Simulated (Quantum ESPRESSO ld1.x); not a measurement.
All-electron atom: the mendelevium ion Md+ in [Hg] 5f14 6p5 7s1 (not the ground configuration).

Calculated with ld1.x of Quantum ESPRESSO 7.5: scalar-relativistic Kohn-Sham, LDA (Slater exchange, Perdew-Zunger correlation), spin-polarised, spherical densities, point nucleus; open shells are filled with parallel spins first.

Energy parts (hartree):
part                      energy
total                 -35635.831
kinetic                44053.234
electron-nucleus      -92212.381
Hartree                13067.869
exchange-correlation    -544.553

Orbitals (lengths in bohr, moments of r in powers of bohr; <r^-3> diverges for s and p1/2):
\begin{tabular}{lrrrr}
orbital & occ. & eigenvalue (hartree) & <r^-3> & <r> \\ \hline
1s up & 1 & -5387.13 & - & 0.01177 \\
1s down & 1 & -5387.13 & - & 0.01177 \\
2s up & 1 & -1045.36 & - & 0.04941 \\
2s down & 1 & -1045.36 & - & 0.04941 \\
2p up & 3 & -834.019 & 71520 & 0.04752 \\
2p down & 3 & -834.018 & 71520 & 0.04752 \\
3s up & 1 & -271.545 & - & 0.1279 \\
3s down & 1 & -271.544 & - & 0.1279 \\
3p up & 3 & -214.199 & 18010 & 0.1347 \\
3p down & 3 & -214.198 & 18010 & 0.1347 \\
3d up & 5 & -171.996 & 1816 & 0.1231 \\
3d down & 5 & -171.995 & 1816 & 0.1231 \\
4s up & 1 & -72.8118 & - & 0.2745 \\
4s down & 1 & -72.8102 & - & 0.2745 \\
4p up & 3 & -54.1874 & 4973 & 0.3005 \\
4p down & 3 & -54.1856 & 4974 & 0.3005 \\
4d up & 5 & -38.1178 & 465.3 & 0.3104 \\
4d down & 5 & -38.1160 & 465.3 & 0.3104 \\
4f up & 7 & -21.9555 & 107.6 & 0.2996 \\
4f down & 7 & -21.9538 & 107.6 & 0.2996 \\
5s up & 1 & -16.9120 & - & 0.5549 \\
5s down & 1 & -16.9092 & - & 0.5549 \\
5p up & 3 & -10.9099 & 1302 & 0.6323 \\
5p down & 3 & -10.9070 & 1302 & 0.6322 \\
5d up & 5 & -5.38318 & 102.0 & 0.7310 \\
5d down & 5 & -5.37858 & 102.1 & 0.7306 \\
5f up & 7 & -0.41877 & 11.78 & 1.116 \\
5f down & 7 & -0.40494 & 11.92 & 1.106 \\
6s up & 1 & -2.52618 & - & 1.233 \\
6s down & 1 & -2.50632 & - & 1.231 \\
6p up & 3 & -1.19181 & 182.1 & 1.595 \\
6p down & 2 & -1.16609 & 183.4 & 1.591 \\
7s up & 1 & -0.38045 & - & 3.390 \\
7s down & 0 & -0.34926 & - & 3.431 \\
\end{tabular}

The highest occupied level is 7s up at -10.353 eV. Summed over all electrons, <r^2> = 65.60 bohr^2, which gives a Langevin (diamagnetic) susceptibility term of -52 x 10^-6 cm^3/mol.

The calculation behind this needed 0.94 s (wall time) on one thread (processor not recorded).
